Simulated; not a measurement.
Species: Es II. Configuration: [Rn] 5f11.5 7s0.5 (fractional occupations, a model configuration). Calculated with a radial shooting solver on a logarithmic mesh with Libxc functionals: scalar-relativistic Kohn-Sham, B86b exchange with PBE correlation, spin-polarised, spherical densities, point nucleus; open shells are filled with parallel spins first (spin-orbit coupling, left out, can overturn this in heavy ions).

Radial electron density D(r) = 4 pi r^2 rho(r):

```
   r/bohr * D(r) (the largest magnitude, 199, reaches the edge; | marks zero)
0.0005084 |   *
0.0005966 |    *
0.0007001 |     *
0.0008216 |      *
0.0009641 |        *
 0.001131 |          *
 0.001328 |            *
 0.001546 |              *
 0.001814 |                 *
 0.002129 |                    *
 0.002498 |                       *
 0.002931 |                          *
  0.00344 |                              *
 0.004037 |                                 *
 0.004737 |                                    *
 0.005559 |                                      *
 0.006524 |                                       *
 0.007656 |                                        *
 0.008984 |                                       *
  0.01046 |                                     *
  0.01227 |                                   *
   0.0144 |                                  *
   0.0169 |                                   *
  0.01984 |                                     *
  0.02328 |                                         *
  0.02732 |                                               *
  0.03206 |                                                    *
  0.03762 |                                                      *
  0.04415 |                                                    *
   0.0518 |                                                *
  0.06079 |                                           *
  0.07134 |                                           *
  0.08305 |                                               *
  0.09746 |                                                    *
   0.1144 |                                                    *
   0.1342 |                                              *
   0.1575 |                                     *
   0.1848 |                                 *
   0.2169 |                                    *
   0.2545 |                                       *
   0.2987 |                                    *
   0.3505 |                           *
   0.4114 |                  *
   0.4827 |             *
   0.5665 |             *
   0.6595 |            *
   0.7739 |          *
   0.9082 |       *
    1.066 |     *
    1.251 |    *
    1.468 |  *
    1.722 | *
    2.021 |*
    2.372 |*
    2.784 *
    3.267 *
    3.833 *
    4.463 *
    5.237 *
    6.146 *
    7.212 *
    8.463 *
    9.932 *
```

D(r) has 4 maxima, at r = 0.00730, 0.0379, 0.107, 0.259 bohr, and minima at 0.0154, 0.0669, 0.186 bohr, inside which lie 1.82, 10.71, 30.16 electrons.

Run time: the calculation behind this took 0.42 s on one thread of Arm Neoverse V2. The host was shared with other jobs, which can slow a run.
